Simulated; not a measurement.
Ac2+, configuration [Hg] 6p(1/2: 2, 3/2: 3) 7s2 (not the ground configuration).

All-electron calculation, Dirac Kohn-Sham, PBE, spin-unpolarised, spherical densities, finite nucleus; Fermi nuclear charge, rms radius 5.6697 fm. Program: a radial shooting solver on a logarithmic mesh with Libxc functionals.

Energy parts (Ry):
| part | energy |
|---|---|
| total | -51544.3460 |
| kinetic | 62002.0293 |
| electron-nucleus | -131902.0846 |
| Hartree | 19255.1789 |
| exchange-correlation | -899.4696 |

Orbitals (lengths in bohr, moments of r in powers of bohr; <r^-3> diverges for s and p1/2; r(90%) holds 90 % of the orbital's charge):
orbital  occ.  eigenvalue (Ry)       <r^4>  <r^-3>  r(90%)      <r>
1s1/2       2        -7847.865   2.337e-07       -  0.0265  0.01434
2s1/2       2        -1448.486  0.00003224       -  0.0938  0.05946
2p1/2       2        -1396.389  0.00001859       -  0.0815  0.04833
2p3/2       4        -1157.557  0.00003335   31330  0.0945  0.05815
3s1/2       2        -362.1628    0.001150       -   0.228   0.1547
3p1/2       2        -338.2479   0.0009800       -   0.220   0.1455
3p3/2       4        -283.7155    0.001502    7660   0.244   0.1632
3d3/2       4        -244.9568   0.0009601    1358   0.219   0.1410
3d5/2       6        -233.7042    0.001087    1065   0.226   0.1463
4s1/2       2        -90.98471     0.02383       -   0.484   0.3376
4p1/2       2        -80.27441     0.02448       -   0.488   0.3365
4p3/2       4        -66.30574     0.03629    1980   0.538   0.3723
4d3/2       4        -48.99940     0.03907   326.3   0.550   0.3710
4d5/2       6        -46.40908     0.04367   249.2   0.566   0.3819
4f5/2       6        -23.73298     0.05055   59.83   0.586   0.3761
4f7/2       8        -23.08054     0.05342   56.22   0.595   0.3816
5s1/2       2        -20.55650      0.4602       -    1.01   0.7150
5p1/2       2        -16.51859      0.5663       -    1.07   0.7478
5p3/2       4        -13.38448      0.8498   442.1    1.18   0.8277
5d3/2       4         -7.47627       1.560   58.33    1.38   0.9433
5d5/2       6         -7.02133       1.765   43.97    1.42   0.9725
6s1/2       2         -4.24691       11.06       -    2.24    1.582
6p1/2       2         -3.09584       17.67       -    2.52    1.763
6p3/2       3         -2.56355       27.61   73.79    2.82    1.971
7s1/2       2         -1.18216       278.9       -    5.02    3.571

The highest occupied level is 7s1/2 at -16.084 eV. The electron density at the nucleus is 4.846e+06 e/bohr^3. The density falls to 0.001 e/bohr^3 at r = 4.90 bohr. Summed over all electrons, <r^2> = 75.51 bohr^2, which gives a Langevin (diamagnetic) susceptibility term of -59.8 x 10^-6 cm^3/mol.

The run behind this took 0.21 s (wall time) on one thread (processor not recorded).
